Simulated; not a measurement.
Series: octahedral metal halide clusters. Isolated molecules, 0 K electronic values unless said otherwise. Each species was relaxed from one start; no search for lower structures was made at this level. Multiplicities of some members were assumed. In the def2 sets, heavy atoms carry core potentials.

Computed with PBE-D3(BJ)/def2-SVPD // PBE-D3(BJ)/def2-SVP. All candidates: charge +2, multiplicity 1.

```yaml
HOMO: -11.02 eV
LUMO: -8.48 eV
HOMO–LUMO gap: 2.54 eV
```

Task: Which member has these values?
A) [Re6Se8(H2O)6]2+
B) [Nb6Cl12(H2O)6]2+
C) [Ta6Cl12(H2O)6]2+

Result: A, [Re6Se8(H2O)6]2+. The others give [Ta6Cl12(H2O)6]2+: -10.12 eV, -8.65 eV, 1.47 eV; [Nb6Cl12(H2O)6]2+: -10.40 eV, -9.12 eV, 1.29 eV
